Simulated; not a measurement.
The numbers below are computed, except where a source is named.
Species: neutral strontium. Configuration: [Ar] 3d10 4s2 4p5.5 5s2 5p0.5 (fractional occupations, a model configuration). Code: a radial shooting solver on a logarithmic mesh with Libxc functionals. Model: scalar-relativistic Kohn-Sham, PBE, spin-unpolarised, spherical densities, finite nucleus; Fermi nuclear charge, rms radius 4.224 fm.

Local quantities along the radius. ELF = 1/(1 + alpha^2) is the electron localisation function; alpha = (tau - tau_W)/tau_unif compares the Pauli kinetic energy density with that of the uniform gas. tau is taken from the large components.

r (bohr)    ELF    alpha
0.002805  1.000  0.02151
0.003265  1.000  0.02230
0.003801  0.999  0.02335
0.004425  0.999  0.02474
0.005152  0.999  0.02654
0.005998  0.999  0.02890
0.006982  0.999  0.03198
0.008064  0.999  0.03581
0.009387  0.998  0.04118
0.01093   0.998  0.04852
0.01272   0.997  0.05875
0.01481   0.995  0.07339
0.01724   0.991  0.09495
0.02007   0.984   0.1277
0.02337   0.969   0.1791
0.02699   0.938   0.2565
0.03142   0.869   0.3882
0.03658   0.736   0.5990
0.04258   0.548   0.9083
0.04957   0.383    1.270
0.05771   0.305    1.509
0.06718   0.324    1.443
0.07821   0.434    1.141
0.09032   0.585   0.8431
0.1051    0.715   0.6317
0.1224    0.777   0.5365
0.1425    0.766   0.5522
0.1659    0.663   0.7135
0.1931    0.456    1.091
0.2248    0.288    1.572
0.2617    0.281    1.600
0.3023    0.425    1.163
0.3519    0.632   0.7631
0.4097    0.752   0.5748
0.4769    0.779   0.5328
0.5552    0.726   0.6140
0.6464    0.561   0.8855
0.7525    0.316    1.473
0.876     0.202    1.988
1.012     0.293    1.554
1.178     0.584   0.8440
1.371     0.777   0.5356
1.596     0.789   0.5170
1.858     0.641   0.7491
2.163     0.324    1.444
2.518     0.128    2.609
2.932     0.130    2.584
3.386     0.348    1.369
3.942     0.733   0.6034
4.589     0.857   0.4085
5.342     0.802   0.4962
6.219     0.585   0.8420
7.24      0.268    1.653
8.428     0.078    3.447
9.812     0.018    7.348
11.33     0.004    15.28
13.19     0.001    34.52
15.36     0.000    86.00

On this mesh the ELF has minima near r = 0.058, 0.26, 0.88, 2.5 bohr, which separate the shells, and maxima near 0.0015 (1.00), 0.12 (0.78), 0.48 (0.78), 1.6 (0.79), 4.6 (0.86).

Self-consistent cycle (total energy in hartree, residual of the potential): 1: -3178.579715, 2e+00; 2: -3178.875320, 2e+00; 3: -3179.035620, 3e-01; 4: -3179.043574, 2e-02; 5: -3179.043164, 6e-03; 6: -3179.043149, 4e-03; 7: -3179.043140, 2e-04; 8: -3179.043140, 4e-05; 9: -3179.043140, 2e-05; 10: -3179.043140, 2e-05; 11: -3179.043140, 4e-06; 12: -3179.043140, 1e-07; 13: -3179.043140, 6e-08; 14: -3179.043140, 8e-09; 15: -3179.043140, 2e-09.

Cost: the run behind this took 0.15 s on one thread (processor not recorded).
